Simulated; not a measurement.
# Molecular dynamics of C$_{2}$H$_{4}$AlB

The input (input.yaml):

```yaml
crystal:
  periodic: [false, false, false]
  atoms:
    - { symbol: B, position_ang: [-1.008961, 0.713618, -0.402295] }
    - { symbol: C, position_ang: [0.395572, 0.842323, 0.24071] }
    - { symbol: C, position_ang: [1.048432, -0.370118, 0.124328] }
    - { symbol: Al, position_ang: [-0.642303, -1.3294, -0.150951] }
    - { symbol: H, position_ang: [-1.655446, 1.604031, -0.8912] }
    - { symbol: H, position_ang: [0.893787, 1.757691, 0.602522] }
    - { symbol: H, position_ang: [2.137324, -0.451608, 0.250587] }
    - { symbol: H, position_ang: [-1.076206, -2.823638, 0.170499] }
basis:
  gaussian: { orbitals: def2-SVP }
hamiltonian:
  xc: b3lyp
  dispersion: d4
md:
  timestep: 2.5
  n_steps: 120
  ensemble: nvt_langevin
  temperature: 300.0
  initial_velocities: maxwell_boltzmann
  seed: 19508
  friction: 0.02
scf:
  lower_state_search: "off"
```

Command:

```bash
$ dft run input.yaml --threads 1 --pin off --max-ram 2048MiB --backend cpu --events-out ev --progress --plain --runs-dir out
```

It starts from a relaxed structure.

Output, in part (step lines, the closing report, with atoms numbered from 0):

```
md step     0: t =     0.00 fs  T =   262.5 K  F+E_penalty+E_count = -9406.85371076 eV  E_kin = 0.271446 eV  (15 SCF iters)
[... lines left out ...]
Total energy: -9399.31980669 eV, -345.4186318079 hartree
Atom 0 at    -0.860283     1.097248    -1.167538 Å, force     2.463471    -1.195022     1.800277 eV/Å
Atom 1 at     0.152018     0.414258    -0.343490 Å, force     1.990609     5.381632    -0.696423 eV/Å
Atom 2 at     1.060366    -0.160646     0.656402 Å, force    -5.225818    -0.534865    -3.478906 eV/Å
Atom 3 at    -0.704662    -1.087807    -0.020817 Å, force    -0.049955    -3.741002     2.111829 eV/Å
Atom 4 at    -1.591722     1.816192    -1.812436 Å, force     0.152262    -0.750707     0.278728 eV/Å
Atom 5 at     8.471210    19.186889     0.884943 Å, force    -0.001872    -0.003987    -0.000268 eV/Å
Atom 6 at     1.945524     0.331765     0.994227 Å, force     0.804134     0.389955     0.234328 eV/Å
Atom 7 at    -1.252158    -2.541430     0.315597 Å, force    -0.132830     0.453996    -0.249567 eV/Å
Dipole moment:    -2.168825    -4.075502    -0.361119 e Å
```

The steps, from the saved trajectory:

```
time (fs)  T (K)  potential energy less start (eV)
      0.0    262                             0.000
     10.0    160                             0.171
     20.0    146                             0.181
     30.0    176                             0.172
     40.0    189                             0.147
     50.0    177                             0.196
     60.0    136                             0.270
     70.0    220                             0.218
     80.0    205                             0.218
     90.0    189                             0.242
    100.0    159                             0.110
    110.0    139                             0.229
    120.0    239                             0.110
    130.0    140                             0.187
    140.0    223                             0.117
    150.0    174                             0.149
    160.0    211                             0.138
    170.0    250                             0.194
    180.0    214                             0.231
    190.0    194                             0.261
    200.0    380                             0.158
    210.0    303                             0.222
    220.0    412                             0.205
    230.0    746                             0.261
    240.0    300                             2.960
    250.0   1342                             1.016
    260.0    726                             0.500
    270.0    415                             3.628
    280.0   1793                             0.423
    290.0  65190                             7.136
    300.0  45322                             7.534
```

All steps were run. The temperature shot up to 82000 K, far beyond the bath's, so the integration failed: the time step of 2.5 fs is too long for the fastest motions that this run met, and the later frames carry no physical meaning.

Parted: C2–H6 1.10 → 20.57 Å. It ends as C2H3AlB + H. Pairs count as bonded within 1.25 times the sum of covalent radii (0.12 Å more for H–H).

Last frame:

```xyz
8
Properties=species:S:1:pos:R:3
B -0.860 1.097 -1.167
C 0.152 0.414 -0.344
C 1.060 -0.161 0.656
Al -0.705 -1.088 -0.021
H -1.592 1.816 -1.812
H 8.471 19.187 0.885
H 1.946 0.332 0.994
H -1.252 -2.541 0.316
```

Time of the run: 4 min on 1 thread of Arm Neoverse V1 (shared host), peak memory 0.13 GiB.
